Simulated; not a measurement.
Reactions of `BC1O[AsH][SiH2]1`.

Program: an electronic-structure code. Geometries: PBE0-D4/def2-TZVP. ΔE: electronic, gas phase. CBS: MP2 limit from def2 TZ/QZ plus the TZ coupled-cluster correction, frozen cores. Elements past krypton have def2 core potentials. For As, Se, Te outer-core shells are correlated without core-valence functions, which leaves a few kJ/mol of doubt a bond. Scalar relativity is left out up to krypton. Each species was taken in one conformer, which may not be the lowest.

**Question.** Order these by ΔE at CCSD(T)/CBS, lowest first. (An estimate is asked.)
A. `BC1O[AsH][SiH2]1` + `CC(C)N` → `BNC(C)C` + `C1O[AsH][SiH2]1`
B. `BC1O[AsH][SiH2]1` + `CC(O)F` → `BOC(C)F` + `C1O[AsH][SiH2]1`
C. `BC1O[AsH][SiH2]1` + `N=C(F)S` → `B/N=C(/F)S` + `C1O[AsH][SiH2]1`
D. `BC1O[AsH][SiH2]1` + `CNBN` → `BNBNC` + `C1O[AsH][SiH2]1`
E. `BC1O[AsH][SiH2]1` + H₂Te → `B[TeH]` + `C1O[AsH][SiH2]1`
F. `BC1O[AsH][SiH2]1` + `CC[SeH]` → `B[Se]CC` + `C1O[AsH][SiH2]1`

**Answer.** A (-31.6 kcal/mol), B (-27.0 kcal/mol), D (-23.5 kcal/mol), C (-20.9 kcal/mol), F (-18.9 kcal/mol), E (-13.9 kcal/mol).

Largest T1 diagnostic: 0.015, for `B[TeH]`.

Wall-clock times of runs on species here (3 to 15 atoms): PBE0-D4/def2-TZVP relaxation (14 runs), 1.4 s to 1.9 min each; PBE0-D4/def2-TZVP vibrational analysis (10 runs), 1.5 s to 3.9 min each. They ran on 2 to 4 threads of various Arm Neoverse and Intel Xeon processors (where recorded). Some hosts were shared, so the times are rough. The program was a development build.
